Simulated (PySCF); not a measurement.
This PySCF input asks for the NMR shieldings of `C=C[Si@@H]1CC[SiH2]N1`, C4H11NSi2; the geometry comes from GFN2-xTB.

```python
import basis_set_exchange as bse
import numpy as np
from pyscf import gto, dft
from pyscf.prop import nmr

atoms = """
C     2.850733   -0.389590    0.541795
C     2.311031    0.098469   -0.563400
Si    0.494923   -0.063376   -1.030967
C    -0.602060    1.376169   -0.440301
C    -1.995513    0.820762   -0.129040
Si   -1.817484   -0.913102    0.628136
N    -0.303723   -1.302883   -0.115078
H     3.898220   -0.278642    0.781299
H     2.256554   -0.928038    1.262882
H     2.948250    0.631201   -1.258169
H     0.380957   -0.320513   -2.478375
H    -0.665901    2.191627   -1.161604
H    -0.175435    1.801212    0.470377
H    -2.560463    0.740793   -1.059324
H    -2.549618    1.510038    0.509151
H    -1.702958   -0.902180    2.092878
H    -2.867558   -1.842747    0.200312
H     0.091284   -2.222884   -0.035513
"""
names = dict.fromkeys(["C", "Si", "N", "H"], "pcSseg-1")
basis = {el: gto.basis.parse(bse.get_basis(n, elements=[el], fmt="nwchem")) for el, n in names.items()}
mol = gto.M(atom=atoms, basis=basis, charge=0, verbose=0)
mf = dft.RKS(mol, xc="PBE0")
mf.grids.level = 2
mf.grids.alignment = dft.numint.BLKSIZE   # the property module wants whole blocks of grid points
mf.conv_tol = 1e-9
mf.kernel()

calc = nmr.RKS(mf)   # GIAO
C = mf.mo_coeff
Co = C[:, mf.mo_occ > 0]
resp = mf.gen_response(singlet=True, hermi=2)
def vind(x):   # induced exchange potential for any number of trial vectors
    d = np.einsum("pi,xij,qj->xpq", C, 2 * x.reshape(-1, C.shape[1], Co.shape[1]), Co, optimize=True)
    return np.einsum("xpq,pi,qj->xij", resp(d - d.transpose(0, 2, 1)), C, Co, optimize=True).ravel()
mo1, _ = nmr.rhf.solve_mo1(calc, with_cphf=vind)
sigma = calc.kernel(mo1)
for i, s in enumerate(sigma):   # ppm
    print("%2d %-2s %9.2f" % (i, mol.atom_pure_symbol(i), np.trace(s) / 3))
```

Question: What does it print?

Answer: 
```
 0 C      46.15
 1 C      41.80
 2 Si    359.32
 3 C     174.08
 4 C     178.64
 5 Si    372.74
 6 N     254.50
 7 H      25.23
 8 H      25.39
 9 H      25.24
10 H      26.50
11 H      30.41
12 H      30.94
13 H      30.62
14 H      30.47
15 H      26.69
16 H      26.71
17 H      32.07
```

These numbers come from an equivalent density-fitted implementation of the same equations, which agrees with the script to about 0.01 ppm for H and up to a few tenths of a ppm for heavy atoms, so last digits may differ.

Question: Turn these shieldings into chemical shifts. Shifts are taken against calculated references (same method and geometry level): TMS for 13C (186.93 ppm), 29Si (349.16 ppm), 1H (31.72 ppm); 15N (267.73 ppm) vs NH3.

Answer: Averaging equivalent atoms: C 1: 145.1; C 0: 140.8; C 3: 12.8; C 4: 8.3; Si 2: -10.2; Si 5: -23.6; N 6: 13.2; H 7: 6.48; H 9: 6.47; H 8: 6.33; H 10: 5.22; H 15: 5.02; H 16: 5.00; H 11: 1.31; H 14: 1.25; H 13: 1.10; H 12: 0.78; H 17: -0.35 ppm. Experimental scales use liquid or dissolved standards, which lie at an offset from isolated NH3 (liquid NH3: subtract about 20 ppm).

Size and cost of the density-fitted run: 188 basis functions, 30 s wall time on 1 thread of an Intel Xeon Platinum 8488C, shared host; peak memory 0.84 GiB.
